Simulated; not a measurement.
Input (r2SCANh/def2-TZVPD):

Input:
```yaml
crystal:
  periodic: [false, false, false]
  atoms:
    - {symbol: C, position_ang: [-1.16288243, -0.16046339, -0.48978034]}
    - {symbol: C, position_ang: [0.27859612, -0.13997124, -0.19633889]}
    - {symbol: Cl, position_ang: [0.91530387, 1.56612668, -0.20792703]}
    - {symbol: Cl, position_ang: [1.11900840, -1.07001425, -1.47020717]}
    - {symbol: Cl, position_ang: [0.64798269, -0.85273675, 1.40864495]}
    - {symbol: Cl, position_ang: [-2.28122760, 0.48689446, 0.59856049]}
    - {symbol: H, position_ang: [-1.51242710, -0.41198434, -1.47749531]}
basis:
  gaussian:
    orbitals: def2-TZVPD
hamiltonian:
  xc: {name: r2SCANh}
magnetization: {spin_polarized: true, initial_magnetization: 1}
output: {forces: true}
```

Output:

```
Functional definition: r2SCANh
integrals: 0.33 GiB planned
1519 factors; their error is unknown
mean field: 3.31 GiB planned
mean field evaluation 1: about -52172.7495 eV, gradient 2.8e1 eV
mean field evaluation 2: about -52165.2499 eV, gradient 4.7e1 eV
mean field evaluation 4: about -52176.6023 eV, gradient 4.2e0 eV
mean field evaluation 8: about -52176.6855 eV, gradient 2.3e-1 eV
mean field evaluation 16: about -52176.7115 eV, gradient 1.1e-3 eV
mean field -52176.71146602 eV, -1917.4587797311 hartree, gradient 8.4e-5 eV, S^2 0.758404; 0 other end points of the search recorded, 0 dependent functions left out
the calculation of the forces begins
reference -52176.71150261 eV, -1917.4587810755 hartree; 41, 40 occupied and 226, 227 virtual orbitals, 1519 factors
Total energy: -52176.71150261 eV, -1917.4587810755 hartree
Atom 0 at    -1.162882    -0.160463    -0.489780 Å, force    -0.053924     0.045356     0.113641 eV/Å
Atom 1 at     0.278596    -0.139971    -0.196339 Å, force     0.228286     0.032110     0.077880 eV/Å
Atom 2 at     0.915304     1.566127    -0.207927 Å, force    -0.118310    -0.287426     0.002939 eV/Å
Atom 3 at     1.119008    -1.070014    -1.470207 Å, force    -0.153480     0.156034     0.212026 eV/Å
Atom 4 at     0.647983    -0.852737     1.408645 Å, force    -0.078502     0.124858    -0.278225 eV/Å
Atom 5 at    -2.281228     0.486894     0.598560 Å, force     0.174605    -0.066515    -0.104857 eV/Å
Atom 6 at    -1.512427    -0.411984    -1.477495 Å, force     0.001324    -0.004417    -0.023404 eV/Å
Dipole moment:    -0.225959    -0.064908    -0.163237 e Å
```

It need not be the lowest isomer of its formula.
